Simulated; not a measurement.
A set of 12 reactions (group exchange), with CCSD(T)/CBS values in kJ/mol:

```json
{"reaction": "`CBOC(=O)O` + `C=[Se]` → `CBC=[Se]` + `O=C(O)O`", "ΔE": "86.4"}
{"reaction": "`C#C[Si](C)(Cl)Cl` + `CCOC#N` → `C[Si](Cl)(Cl)C#N` + `C#COCC`", "ΔE": "18.9"}
{"reaction": "`[SiH3]C[Se][SiH3]` + `N[SiH3]` → `N[SiH2][Se][SiH3]` + `C[SiH3]`", "ΔE": "-131.5"}
{"reaction": "`CC(F)[TeH]` + `N[Si](O)(O)F` → `N[Si](O)(O)[TeH]` + `CC(F)F`", "ΔE": "95.4"}
{"reaction": "`C[SiH2][Zn][NH2]` + `[SiH3]Br` → `C[SiH2][SiH2]Br` + `[NH2][ZnH]`", "ΔE": "18.6"}
{"reaction": "`C#CC=S` + `CC[SiH3]` → `C#C[SiH2]CC` + `C=S`", "ΔE": "-47.2"}
{"reaction": "`C[O][GeH]` + `N=C(N)O` → `[NH2][GeH]` + `COC(=N)O`", "ΔE": "1.4"}
{"reaction": "`[NH2][SnH2][NH2]` + `C#COC` → `C#C[O][SnH2][NH2]` + CH₃NH₂", "ΔE": "-63.9"}
{"reaction": "`CS[SiH2][AlH][NH2]` + `BCl` → `CS[SiH2]BCl` + `[NH2][AlH2]`", "ΔE": "22.2"}
{"reaction": "`[BH2][GeH2][CH]=O` + `CBN` → `[BH2][GeH2][BH]N` + `CC=O`", "ΔE": "-14.2"}
{"reaction": "`C=CCCS` + `N[SiH](N)F` → `C=C[Si](N)(N)F` + `CCS`", "ΔE": "-38.9"}
{"reaction": "`O[SiH2]O[SiH](Cl)Cl` + `C=COCC` → `O[SiH2]O[SiH2]Cl` + `C=C(Cl)OCC`", "ΔE": "169.0"}
```

Calculated with an electronic-structure code (gas phase, PBE0-D4/def2-TZVP geometries, no zero-point term in ΔE). CBS: MP2 limit from def2 TZ/QZ plus the TZ coupled-cluster correction, frozen cores. This one scheme is used for every species. Functionals use def2-TZVPP. B3LYP here is the variant with VWN-RPA as its local correlation; programs differ in this. def2 core potentials past Kr. For Br, Ge, Se, Sn, Te outer-core shells are correlated without core-valence functions, which leaves a few kJ/mol of doubt a bond. Scalar relativity is left out up to krypton. One conformer a species, not always the lowest.

Problem. Give the mean, mean absolute and largest difference (level minus CCSD(T)/CBS, kJ/mol) for: PBE-D4, B3LYP-D4, B2PLYP, PBE, r2SCAN, B3LYP, HF/def2-TZVPP, SCS-MP2/def2-TZVPP, CCSD(T)/def2-TZVPP, MP2/def2-QZVPP, SCS-MP2/def2-QZVPP, HF/CBS(def2), MP2/CBS(def2), CCSD/CBS(def2). (Estimate.)

Solution. The calculation gave: 
| level | mean | mean absolute | largest |
| --- | --- | --- | --- |
| PBE-D4 | -2.2 | 8.6 | 23.7 |
| B3LYP-D4 | 0.7 | 4.5 | 14.7 |
| B2PLYP | 1.3 | 2.9 | 10.0 |
| PBE | -1.4 | 8.3 | 25.0 |
| r2SCAN | -1.3 | 6.2 | 18.3 |
| B3LYP | 1.8 | 4.9 | 16.5 |
| HF/def2-TZVPP | 2.0 | 5.0 | 23.6 |
| SCS-MP2/def2-TZVPP | 1.5 | 2.2 | 5.6 |
| CCSD(T)/def2-TZVPP | 0.3 | 2.0 | 4.6 |
| MP2/def2-QZVPP | 0.3 | 1.7 | -3.9 |
| SCS-MP2/def2-QZVPP | 1.5 | 1.9 | 4.3 |
| HF/CBS(def2) | 2.5 | 5.0 | 25.0 |
| MP2/CBS(def2) | 0.0 | 2.3 | -5.4 |
| CCSD/CBS(def2) | 0.4 | 1.3 | 4.4 |

The largest T1 diagnostic in the set is 0.018, for `CBC=[Se]` (customary mark 0.02).

CCSD(T)/CBS is a level of theory with its own doubt, and the functionals carry their triple-zeta basis error, so these figures describe this set and don't rank the functionals.

Wall times of runs on species here (4 to 13 atoms): PBE-D4/def2-TZVPP single point (48 runs), 0.55 to 10 s each on 2 to 4 threads, plus one NVIDIA H100 GPU for 3 of the runs; B3LYP-D4/def2-TZVPP single point (48 runs), 0.7 to 16 s each on 2 to 4 threads, plus one NVIDIA H100 GPU for 3 of the runs; CCSD(T)/def2-TZVPP single point (46 runs), 1.1 s to 6.7 min each on 2 to 4 threads, plus one NVIDIA H100 GPU for 4 of the runs; PBE0-D4/def2-TZVP vibrational analysis (35 runs), 3.1 s to 4.9 min each on 2 to 4 threads, plus one NVIDIA H100 GPU for one of the runs. They ran on various AMD EPYC, Arm Neoverse and Intel Xeon processors (where recorded). Some hosts and some GPUs were shared, so the times are rough. The program was a development build.
